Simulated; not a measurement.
Ce4+, configuration [Xe] (the NIST ground configuration).

Method: scalar-relativistic Kohn-Sham, PBE, spin-polarised, spherical densities, point nucleus; computed with a radial shooting solver on a logarithmic mesh with Libxc functionals.

Energy parts (eV):
part                      energy
total                 -241031.21
kinetic                255493.50
electron-nucleus      -581506.87
Hartree                 90635.78
exchange-correlation    -5653.62

Orbitals (lengths in bohr, moments of r in powers of bohr):
orbital  occ.  eigenvalue (eV)      <r^4>   <1/r>      <r>
1s          2        -40315.09  1.775e-06   63.35  0.02457
2s          2        -6492.738  0.0002931   14.60   0.1052
2p          6        -5819.200  0.0002146   13.83  0.09237
3s          2        -1434.361    0.01191   5.300   0.2786
3p          6        -1220.198    0.01244   5.018   0.2767
3d         10        -916.0403    0.01034   4.759   0.2536
4s          2        -325.5885     0.3002   2.219   0.6353
4p          6        -255.4011     0.3910   2.050   0.6717
4d         10        -154.2910     0.6356   1.795   0.7368
4f          0         -47.1962      2.967   1.312   0.9666
5s          2         -78.8761      8.099  0.9095    1.459
5p          6         -60.0646      13.32  0.7980    1.642
5d          0         -35.4340      39.07  0.6080    2.119
6s          0         -29.4372      152.6  0.4209    3.086

The highest occupied level is 5p at -60.065 eV. Summed over all electrons, <r^2> = 34.73 bohr^2, which gives a Langevin (diamagnetic) susceptibility term of -27.5 x 10^-6 cm^3/mol. The density falls to 0.001 e/bohr^3 at r = 3.30 bohr. For comparison, the ionisation energy in NIST's Atomic Spectra Database is 65.6 eV (semi-empirical). In exact Kohn-Sham theory the highest level is minus the ionisation energy, but local and semilocal functionals leave it too shallow, through self-interaction and a potential that decays too fast; potentials with the right tail come closer.

Run on one thread of a shared host, so times are rough (Arm Neoverse V2): 0.24 s of CPU time, 0.24 s wall, 14 iterations on 2516 mesh points.
